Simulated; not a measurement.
Born–Oppenheimer molecular dynamics of C2H8BNO (13 atoms, charge 0, multiplicity 1). It starts from a rough guess of a transition structure, not a stationary point.

Computed with UKS BHLYP-D4/6-31G.

| Quantity | Value |
| --- | --- |
| ensemble | NVE (velocity Verlet) |
| time step | 0.5 fs |
| steps asked | 150 |
| starting velocities drawn for | 300 K |
| seed | 737359 |

Frames 1 fs apart, positions in Å, forces in eV/Å.

Velocities at 15 fs (Å/ps):

```
B 27.54 15.10 8.91
O -12.85 4.64 -1.76
C -8.17 -0.68 6.24
N 16.23 -3.29 -5.74
C -13.31 -11.19 -2.89
H -87.52 14.08 -0.67
H 16.52 -1.71 -20.99
H 5.51 -34.01 9.01
H -2.27 11.63 1.65
H 13.17 -2.50 10.90
H -5.30 -14.00 5.98
H -12.77 -13.34 0.23
H 11.66 -8.56 -33.86
```

```xyz
13
Properties=species:S:1:pos:R:3:forces:R:3 time_fs=15 energy_less_start_eV=-1.456 T=1319
B -0.702 -0.097 0.523 -0.99 -4.19 -3.56
O 0.253 0.636 1.040 1.89 4.72 2.35
C 0.366 2.104 1.153 0.14 -1.25 -0.54
N -0.014 -0.921 -0.480 2.17 1.26 0.65
C -0.062 -2.010 -1.385 -0.55 -1.19 0.46
H 1.024 -0.745 -0.565 -1.95 1.16 1.30
H -1.900 -0.237 0.748 0.93 0.50 -0.04
H 1.357 2.286 1.523 0.04 0.06 0.63
H -0.419 2.526 1.754 -0.07 0.03 0.42
H 0.348 2.581 0.176 -0.30 -0.33 -0.21
H 0.743 -2.688 -1.149 0.03 -0.85 0.59
H -0.989 -2.544 -1.306 -0.36 -0.18 -0.80
H 0.280 -1.693 -2.346 -0.98 0.27 -1.24
13
Properties=species:S:1:pos:R:3:forces:R:3 time_fs=16 energy_less_start_eV=-1.389 T=1269
B -0.675 -0.083 0.530 -2.72 -5.66 -4.56
O 0.241 0.643 1.038 3.11 5.64 2.95
C 0.358 2.103 1.159 0.74 -1.20 -0.27
N 0.003 -0.924 -0.485 -2.66 0.52 1.13
C -0.076 -2.022 -1.388 0.44 -0.79 -0.30
H 0.932 -0.725 -0.560 2.83 1.79 0.72
H -1.879 -0.236 0.727 0.92 0.56 0.08
H 1.363 2.252 1.535 -0.32 0.19 0.54
H -0.422 2.538 1.758 -0.07 -0.03 0.42
H 0.360 2.577 0.186 -0.33 -0.24 -0.34
H 0.737 -2.705 -1.141 -0.27 -0.60 0.38
H -1.004 -2.558 -1.309 -0.29 -0.02 -0.72
H 0.286 -1.701 -2.384 -1.36 -0.16 -0.02
13
Properties=species:S:1:pos:R:3:forces:R:3 time_fs=17 energy_less_start_eV=-0.960 T=981
B -0.651 -0.075 0.533 -4.08 -6.80 -5.31
O 0.231 0.652 1.039 4.07 6.24 3.40
C 0.350 2.100 1.165 1.18 -1.03 0.04
N 0.018 -0.927 -0.490 -8.11 -0.92 1.57
C -0.089 -2.034 -1.391 1.33 -0.43 -0.68
H 0.867 -0.687 -0.548 8.18 2.89 -0.02
H -1.849 -0.230 0.706 0.70 0.55 0.20
H 1.365 2.221 1.552 -0.62 0.35 0.41
H -0.425 2.549 1.766 0.00 -0.12 0.32
H 0.368 2.571 0.193 -0.33 -0.15 -0.37
H 0.729 -2.729 -1.129 -0.59 -0.29 0.11
H -1.021 -2.572 -1.319 -0.17 0.19 -0.59
H 0.280 -1.710 -2.423 -1.55 -0.47 0.92
13
Properties=species:S:1:pos:R:3:forces:R:3 time_fs=18 energy_less_start_eV=-1.098 T=1073
B -0.630 -0.073 0.531 -4.66 -7.30 -5.62
O 0.223 0.665 1.042 4.45 6.21 3.56
C 0.344 2.098 1.171 1.39 -0.71 0.29
N 0.027 -0.930 -0.494 -6.49 -0.66 1.46
C -0.101 -2.047 -1.395 1.93 -0.19 -0.78
H 0.877 -0.623 -0.536 6.46 2.18 -0.30
H -1.813 -0.218 0.688 0.26 0.47 0.31
H 1.361 2.192 1.573 -0.77 0.54 0.28
H -0.428 2.559 1.776 0.10 -0.23 0.16
H 0.374 2.563 0.196 -0.30 -0.07 -0.28
H 0.716 -2.755 -1.116 -0.82 -0.03 -0.15
H -1.040 -2.585 -1.335 -0.04 0.40 -0.40
H 0.258 -1.724 -2.453 -1.52 -0.62 1.48
13
Properties=species:S:1:pos:R:3:forces:R:3 time_fs=19 energy_less_start_eV=-1.493 T=1343
B -0.613 -0.078 0.525 -4.23 -6.95 -5.41
O 0.217 0.682 1.047 4.10 5.31 3.28
C 0.339 2.094 1.177 1.39 -0.24 0.42
N 0.032 -0.933 -0.496 -0.99 1.37 1.17
C -0.111 -2.060 -1.399 2.12 -0.05 -0.70
H 0.945 -0.539 -0.527 0.90 -0.31 -0.38
H -1.774 -0.203 0.672 -0.36 0.31 0.41
H 1.350 2.169 1.597 -0.72 0.75 0.20
H -0.431 2.567 1.788 0.19 -0.31 -0.01
H 0.376 2.554 0.196 -0.26 0.02 -0.11
H 0.694 -2.782 -1.104 -0.89 0.14 -0.34
H -1.059 -2.593 -1.355 0.06 0.56 -0.18
H 0.223 -1.743 -2.469 -1.29 -0.62 1.67
13
Properties=species:S:1:pos:R:3:forces:R:3 time_fs=20 energy_less_start_eV=-1.525 T=1371
B -0.600 -0.088 0.513 -3.02 -5.81 -4.73
O 0.215 0.703 1.054 3.15 3.54 2.61
C 0.334 2.090 1.183 1.22 0.38 0.43
N 0.037 -0.936 -0.498 2.15 2.67 0.89
C -0.120 -2.072 -1.404 1.88 0.07 -0.37
H 1.024 -0.458 -0.521 -2.29 -2.08 -0.47
H -1.739 -0.184 0.661 -1.05 0.12 0.47
H 1.333 2.153 1.622 -0.47 0.95 0.16
H -0.431 2.572 1.801 0.21 -0.33 -0.15
H 0.376 2.546 0.196 -0.20 0.11 0.10
H 0.664 -2.807 -1.095 -0.78 0.20 -0.44
H -1.078 -2.596 -1.377 0.10 0.67 0.06
H 0.175 -1.769 -2.470 -0.90 -0.47 1.46
13
Properties=species:S:1:pos:R:3:forces:R:3 time_fs=21 energy_less_start_eV=-1.422 T=1300
B -0.590 -0.104 0.498 -1.67 -4.15 -3.66
O 0.214 0.725 1.062 1.95 1.13 1.67
C 0.331 2.087 1.190 0.98 1.16 0.36
N 0.043 -0.937 -0.499 3.33 2.91 0.48
C -0.127 -2.085 -1.409 1.28 0.21 0.30
H 1.083 -0.396 -0.520 -3.44 -2.87 -0.51
H -1.713 -0.164 0.654 -1.55 -0.08 0.48
H 1.311 2.146 1.649 -0.10 1.11 0.16
H -0.430 2.575 1.811 0.14 -0.29 -0.24
H 0.374 2.539 0.196 -0.13 0.23 0.29
H 0.627 -2.831 -1.091 -0.50 0.12 -0.44
H -1.096 -2.593 -1.398 0.08 0.70 0.32
H 0.119 -1.798 -2.457 -0.37 -0.17 0.79
13
Properties=species:S:1:pos:R:3:forces:R:3 time_fs=22 energy_less_start_eV=-1.357 T=1255
B -0.581 -0.124 0.479 -0.86 -2.28 -2.33
O 0.214 0.748 1.072 0.82 -1.53 0.69
C 0.328 2.084 1.197 0.77 2.05 0.29
N 0.051 -0.936 -0.500 3.76 2.52 -0.10
C -0.134 -2.098 -1.413 0.47 0.41 1.33
H 1.109 -0.361 -0.524 -3.71 -3.15 -0.51
H -1.703 -0.145 0.651 -1.58 -0.24 0.42
H 1.288 2.150 1.678 0.29 1.22 0.17
H -0.427 2.574 1.820 -0.03 -0.19 -0.25
H 0.371 2.534 0.199 -0.05 0.36 0.40
H 0.585 -2.853 -1.091 -0.10 -0.08 -0.36
H -1.113 -2.584 -1.416 -0.01 0.67 0.59
H 0.059 -1.830 -2.436 0.24 0.25 -0.33
13
Properties=species:S:1:pos:R:3:forces:R:3 time_fs=23 energy_less_start_eV=-1.369 T=1263
B -0.573 -0.145 0.458 -0.86 -0.41 -0.82
O 0.215 0.770 1.082 -0.05 -4.07 -0.20
C 0.326 2.084 1.204 0.67 2.97 0.29
N 0.061 -0.933 -0.501 3.88 1.73 -0.85
C -0.140 -2.110 -1.417 -0.33 0.70 2.41
H 1.099 -0.356 -0.533 -3.49 -3.14 -0.50
H -1.707 -0.128 0.653 -1.11 -0.40 0.27
H 1.268 2.165 1.708 0.56 1.24 0.13
H -0.425 2.571 1.826 -0.25 -0.05 -0.21
H 0.368 2.533 0.206 0.02 0.51 0.42
H 0.542 -2.877 -1.094 0.33 -0.33 -0.23
H -1.130 -2.567 -1.428 -0.13 0.59 0.84
H 0.001 -1.859 -2.419 0.78 0.66 -1.54
13
Properties=species:S:1:pos:R:3:forces:R:3 time_fs=24 energy_less_start_eV=-1.477 T=1338
B -0.566 -0.167 0.437 -1.47 1.33 0.74
O 0.216 0.789 1.092 -0.61 -6.17 -0.92
C 0.325 2.085 1.212 0.72 3.80 0.41
N 0.074 -0.929 -0.503 3.46 0.48 -1.67
C -0.146 -2.122 -1.419 -0.88 1.13 2.85
H 1.057 -0.381 -0.546 -2.58 -2.72 -0.53
H -1.721 -0.115 0.657 -0.38 -0.56 0.05
H 1.253 2.192 1.740 0.60 1.14 0.01
H -0.425 2.568 1.830 -0.48 0.10 -0.14
H 0.364 2.536 0.216 0.09 0.65 0.35
H 0.502 -2.903 -1.100 0.66 -0.52 -0.11
H -1.149 -2.546 -1.432 -0.23 0.50 1.04
H -0.049 -1.881 -2.416 1.10 0.85 -2.08
13
Properties=species:S:1:pos:R:3:forces:R:3 time_fs=25 energy_less_start_eV=-1.575 T=1403
B -0.560 -0.188 0.416 -2.26 2.81 2.18
O 0.216 0.805 1.101 -0.90 -7.60 -1.43
C 0.324 2.090 1.220 0.83 4.41 0.65
N 0.090 -0.924 -0.505 1.53 -1.59 -2.35
C -0.153 -2.132 -1.418 -1.11 1.60 2.30
H 0.991 -0.431 -0.565 -0.09 -1.42 -0.67
H -1.739 -0.107 0.661 0.33 -0.73 -0.18
H 1.244 2.230 1.772 0.44 0.93 -0.21
H -0.430 2.566 1.833 -0.64 0.21 -0.09
H 0.362 2.546 0.231 0.15 0.73 0.23
H 0.468 -2.934 -1.106 0.77 -0.50 -0.06
H -1.169 -2.519 -1.427 -0.25 0.42 1.15
H -0.089 -1.896 -2.433 1.20 0.72 -1.53
13
Properties=species:S:1:pos:R:3:forces:R:3 time_fs=26 energy_less_start_eV=-1.332 T=1232
B -0.556 -0.206 0.397 -2.80 3.94 3.28
O 0.216 0.817 1.109 -0.97 -8.21 -1.74
C 0.324 2.098 1.228 0.88 4.68 0.94
N 0.107 -0.921 -0.510 -3.09 -4.81 -2.52
C -0.160 -2.142 -1.416 -1.15 1.91 1.22
H 0.925 -0.494 -0.590 4.96 1.22 -1.10
H -1.754 -0.106 0.664 0.84 -0.87 -0.37
H 1.238 2.277 1.801 0.15 0.61 -0.46
H -0.441 2.566 1.835 -0.67 0.26 -0.08
H 0.360 2.563 0.247 0.18 0.75 0.09
H 0.441 -2.970 -1.114 0.64 -0.23 -0.09
H -1.192 -2.489 -1.410 -0.15 0.35 1.14
H -0.117 -1.904 -2.463 1.18 0.41 -0.32
```

Of the whole run (75 fs, mean temperature of the second half 1229 K): The conserved energy stayed within 1.1 meV per atom of its start (net change -1.1 meV per atom), so the integration is sound. The kinetic energy rose, since the run started high on the potential surface and went downhill. A run of 0.075 ps of so small a system gives no equilibrium averages. The orbitals were unrestricted but ended closed-shell. Limits of this set-up: no polarisation functions.

The run took 12 min on 1 thread of Arm Neoverse V1 (shared host), peak memory 0.18 GiB.
